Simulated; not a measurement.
Species: BaCl, charge 1, singlet. BaCl+ (SMILES [Cl][Ba+]).
B3LYP-D3(BJ)/def2-TZVP minimum from the program:
```
Ba
Cl 1 2.5964
```
Charge +1, spin multiplicity 1.

Total energies in def2-TZVPP, 8 correlated electrons, 9 frozen orbitals. UHF or UKS for unpaired electrons; spin-orbit terms are left out. Cores are frozen in correlated methods (noble-gas shells, and filled d and f shells in the p block). Past Kr the def2 sets carry scalar-relativistic core potentials. The spin of BaCl+ ([Cl][Ba+], singlet) was assumed, and the state is the lowest solution found for it.

| method | program | energy (Eh) | minus CCSDT(Q) (mEh) |
|---|---|---|---|
| HF | unnamed code | -484.54509 | 226.86 |
| MP2 | unnamed code | -484.74723 | 24.72 |
| CCSD | unnamed code | -484.76258 | 9.37 |
| CCSD(T) | unnamed code | -484.77119 | 0.76 |
| CCSDT(Q) | unnamed code | -484.77195 | 0.00 |

Rough core times of the program's runs on a shared machine: CCSD(T) under 20 s, CCSDT(Q) 50 s.
